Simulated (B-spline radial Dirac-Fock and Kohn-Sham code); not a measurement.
# Compton profile of Cm⁹⁰⁺

System: Cm⁹⁰⁺, configuration [He] 2s2 2p2.

Input file task.json (cfg lists n, l and occupation; rrms is the nuclear radius in fm):

```json
{"items": [{
  "Z": 96,
  "q": 90,
  "cfg": [[1, 0, 2], [2, 0, 2], [2, 1, 2]],
  "A": 247,
  "rrms": 5.8153,
  "do": ["scatter"],
  "s": [0.0, 0.05, 0.1, 0.15, 0.2, 0.25, 0.3, 0.35, 0.4, 0.45, 0.5, 0.6, 0.7, 0.8, 0.9, 1.0, 1.1, 1.2, 1.4, 1.6, 1.8, 2.0, 2.5, 3.0, 3.5, 4.0, 5.0, 6.0],
  "pz": [0, 0.1, 0.14, 0.19, 0.27, 0.37, 0.51, 0.71, 0.99, 1.4, 1.9, 2.6, 3.7, 5.1, 7.0, 9.7, 14.0, 19.0, 26.0, 36.0, 50.0],
  "hv_scatter": [2000, 5000, 8047.8, 10000, 20000, 50000, 500000, 1000000]
}]}
```

Command: `python xray_run.py task.json out`

Method: the impulse approximation on relativistic Hartree-Fock (Dirac-Fock) wave functions, averaged over the configuration. Computed with a radial finite-basis atomic code. pz is in atomic units of momentum; subshell profiles are per electron, for a selection of subshells; open shells are spread over both j values by their weights.

```csv
pz,J total,J 2s1/2,J 2p1/2,J 2p3/2
0,0.08807,0.0241,0.0115,0.0138
1.4,0.08783,0.0240,0.0115,0.0138
1.9,0.08763,0.0239,0.0115,0.0138
2.6,0.08725,0.0237,0.0115,0.0138
3.7,0.08643,0.0233,0.0115,0.0138
5.1,0.08500,0.0226,0.0115,0.0138
7,0.08241,0.0214,0.0115,0.0138
9.7,0.07764,0.0192,0.0114,0.0136
14,0.06825,0.0151,0.0111,0.0131
19,0.05629,0.0103,0.0105,0.0119
26,0.04101,0.00525,0.00902,0.00951
36,0.02579,0.00169,0.00640,0.00584
50,0.01501,0.000646,0.00340,0.00246
```

J(0) = 0.08807. The 2s1/2 subshell gives the largest part, 55 %.

Mean momentum ⟨p⟩ by subshell (a.u.): 1s1/2 122, 2s1/2 44.6, 2p1/2 57.3, 2p3/2 45.2.
